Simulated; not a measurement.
A geometry optimisation was started from the structure below. Sn(OH)3 (intended: SMILES [OH][Sn]([OH])[OH]), torsions set: O2-Sn1-O4-H5 = 0 deg, O2-Sn1-O6-H7 = 120 deg.

```xyz
7

Sn     0.2472     0.8235     0.3286
O      1.5251     0.1304    -1.1866
H      2.1000    -0.5974    -0.9479
O     -0.2032    -0.8414     1.5209
H      0.2085    -1.6598     1.2379
O     -1.5530     1.3119    -0.6259
H     -2.3248     0.8327    -0.3270
```
Charge 0, spin multiplicity 2.

Problem. Where does a relaxation with PBE-D3(BJ)/def2-TZVP with def2 ECPs, unrestricted take it?

Solution. After 30 energy evaluations the energy has fallen by 8.22 kcal/mol and the intended bonds are there. The end point (C3): minimum. The set torsions now read 31, 142°.

Final geometry:
```xyz
7

Sn     0.2731     0.5218     0.4708
O      1.6771    -0.2617    -0.7375
H      1.7064     0.2232    -1.5832
O     -0.5568    -1.0427     1.4237
H      0.0980    -1.7561     1.5399
O     -1.1577     1.2344    -0.7497
H     -2.0403     1.0810    -0.3639
```

At the end point <S²> = 0.75. Spin–orbit coupling is left out, which matters for heavy atoms. Bonds are judged by distance (1.2 times the sum of covalent radii, 1.32 for bridging hydrogen, 1.5 where pieces are held stiffly; atoms across a flat four-ring of two O, N, S or halogen bridges, and doubly bridged s-block atoms, are not joined).
